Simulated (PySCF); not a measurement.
Isomers of CHNZn, one conformer each; single-point electronic energies without zero-point terms and without any empirical dispersion term.

All values: PBE0/pcSseg-1 (PySCF, non-relativistic), each on one gas-phase PBE0-D3(BJ)/def2-SVP geometry that isn't relaxed in the solvent. The solvent is an IEF-PCM continuum (Bondi radii, 1.10 Å for H, scaled by 1.2). Only the electrostatic response of the medium enters.

| isomer | relative energy, gas (kJ/mol) | dipole (D) |
| --- | --- | --- |
| `N#[C][ZnH]` (zinc hydride cyanide) | 0.0 | 3.62 |
| `[C-]#[N+][ZnH]` (zinc hydride isocyanide) | 27.5 | 3.67 |

Q: How do the relative energies look in chloroform (ε = 4.711)?

A: 
| isomer | relative energy, solvent (kJ/mol) | E(solvent) − E(gas) (kJ/mol) | dipole in solvent (D) |
| --- | --- | --- | --- |
| `N#[C][ZnH]` (zinc hydride cyanide) | 0.0 | -59.2 | 4.31 |
| `[C-]#[N+][ZnH]` (zinc hydride isocyanide) | 29.3 | -57.4 | 4.32 |

The order is unchanged. `N#[C][ZnH]` (zinc hydride cyanide) gains most from the continuum, while `[C-]#[N+][ZnH]` (zinc hydride isocyanide) has the largest gas-phase dipole. The gains span 1.8 kJ/mol, the gas-phase energies 27.5 kJ/mol.

Run times: 4 timed runs behind this (PBE0/pcSseg-1 NMR shielding; inputs of 4 atoms) took 4 to 5.5 s of wall time each, on one thread of Arm Neoverse V1 or Intel Xeon Platinum 8488C. The hosts were shared with other jobs.
